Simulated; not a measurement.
`CBO[SiH2]C` + `[CH3][In]([NH2])[O][SiH3]` → `C[SiH2]OB[SiH3]` + `C[O][In]([CH3])[NH2]`  (redistribution)

Gas-phase electronic energies from the program, PBE0-D4/def2-TZVP geometries. CCSD(T)/CBS is the MP2 limit (def2-TZVPP, def2-QZVPP) plus CCSD(T) − MP2 in def2-TZVPP, frozen cores. Functionals use def2-TZVPP. B3LYP here is the variant with VWN-RPA as its local correlation; programs differ in this. Elements past krypton have def2 core potentials. For In outer-core shells are correlated without core-valence functions, which leaves a few kJ/mol of doubt a bond. Each species was taken in one conformer, which may not be the lowest.

Question: Is it downhill or uphill in electronic energy at CCSD(T)/CBS, and by how much? (Best estimate.)

Answer: the program gave: Uphill: ΔE = +250.9 kJ/mol.

Question: What do these levels give: LDA (SPW92), revPBE-D4, B97M-V, r2SCAN0-D4, BHLYP-D4, CAM-B3LYP-D4, BLYP, PBE0, B3LYP, MP2/def2-SVP, HF/def2-QZVPP, SCS-MP2/def2-QZVPP? (Estimate.)

Answer: the program gave: LDA (SPW92) 228.3, revPBE-D4 219.7, B97M-V 251.5, r2SCAN0-D4 252.4, BHLYP-D4 256.4, CAM-B3LYP-D4 248.9, BLYP 232.0, PBE0 235.9, B3LYP 242.5, MP2/def2-SVP 247.7, HF/def2-QZVPP 266.7, SCS-MP2/def2-QZVPP 260.5 kJ/mol.

Largest T1 diagnostic among the species: 0.015.

Leaving LDA and LC-ωPBE aside and taking each functional with its dispersion term where it has one, the values spread over 36.7 kJ/mol, from revPBE-D4 to BHLYP-D4. LDA lies +5.1 kJ/mol from PBE without D4. From r2SCAN to r2SCAN0 (25 % exact exchange), in def2-TZVPP and without D4, ΔE moves by +6.4 kJ/mol. At CCSD(T), def2-SVP lies −19.6 kJ/mol from the extrapolated value and def2-TZVPP −3.3 kJ/mol.

Wall times of runs on species here (13 to 14 atoms): revPBE-D4/def2-TZVPP single point (4 runs), 1.6 to 12 s each on 2 to 4 threads, plus one NVIDIA H100 GPU for 2 of the runs; PBE0-D4/def2-TZVP vibrational analysis (4 runs), 72 s to 3.5 min each on 2 to 4 threads, plus one NVIDIA H100 GPU for 2 of the runs. They ran on various AMD EPYC, Arm Neoverse and Intel Xeon processors. The hosts and some GPUs were shared, and the program was a development build.
